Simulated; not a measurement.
Results of a calculation; reference values are marked as such.
All-electron atom: the astatine ion At60+ in [Ar] 3d7.

Code: a radial shooting solver on a logarithmic mesh with Libxc functionals. Model: non-relativistic Kohn-Sham, LDA (Slater exchange, Perdew-Wang correlation), spin-unpolarised, spherical densities, point nucleus; relativity is left out, which matters for an element this heavy.

Energy parts (eV):
total: -488883.16
kinetic: 488812.16
electron-nucleus: -1041754.70
Hartree: 70207.27
exchange-correlation: -6147.89

Orbitals (lengths in bohr, moments of r in powers of bohr; r(max) is where P^2 peaks):
orbital	occ.	eigenvalue (eV)	<1/r>	<r^2>	r(max)
1s	2	-89016.51	84.41	0.0004236	0.01182
2s	2	-18287.49	20.03	0.006484	0.06397
2p	6	-17803.65	20.06	0.004765	0.04953
3s	2	-6980.596	8.151	0.03688	0.1703
3p	6	-6766.091	8.111	0.03346	0.1594
3d	7	-6387.698	8.025	0.02502	0.1237

The highest occupied level is 3d at -6387.7 eV. The density falls to 0.001 e/bohr^3 at r = 0.56 bohr. For comparison, the ionisation energy in NIST's Atomic Spectra Database is 6445 eV (theoretical). In exact Kohn-Sham theory the highest level is minus the ionisation energy, but local and semilocal functionals leave it too shallow, through self-interaction and a potential that decays too fast; potentials with the right tail come closer. Virial ratio -V/T = 2.00015.

Beside tabulated values, note that spin-unpolarised runs miss the spin-polarisation part of the exchange energy of open shells.

Cost: the calculation behind this took 0.06 s of wall time on one thread (processor not recorded).
